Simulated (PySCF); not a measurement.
**Finite-field polarisability of Ga⁺ (gallium, charge +1)**

[Ar] 3d10 4s2, closed-shell 1S. All numbers are calculated (PySCF 2.14, no relativity, point nucleus, in dyall-av2z (16s12p8d, 92 functions)). Frozen: [Ar] 3d10. Energy changes in a uniform field (μhartree):

```csv
axis,F (au),HF,MP2,CCSD,CCSD(T)
x,0.003,-100.712,-96.189,-93.859,-93.859
x,0.006,-402.944,-384.851,-375.526,-375.526
```

Question: Derive α along x at CCSD(T) from the two fields.

Answer: With ΔE = −αF²/2 − γF⁴/24, α = −(16 ΔE(F) − ΔE(2F))/(6F²) = 20.86 bohr³.

Question: And the mean polarisability at each level?

Answer: HF 22.38, MP2 21.37, CCSD 20.86, CCSD(T) 20.86 bohr³.

A double-zeta set is small for polarisabilities.
